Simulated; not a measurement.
Task: Name a neutral molecule of C, F, O, Se, Si and H with zero-point energy (PBE0-D4/def2-TZVP) between 144 and 160 kJ/mol and HOMO–LUMO gap (ωB97M-V/def2-TZVPP) between 10.20 and 10.50 eV (PBE0-D4/def2-TZVP geometry).

Result: `OC(F)([SiH3])[SeH]` (147.7 kJ/mol, 10.42 eV). Other molecules can fit too; these were computed, each in one conformer that needn't be the lowest.

Wall-clock time of a run on this molecule: PBE0-D4/def2-TZVP vibrational analysis, 2.7 min. It ran on 4 threads of virtual AMD Turin. Shared host; development build.
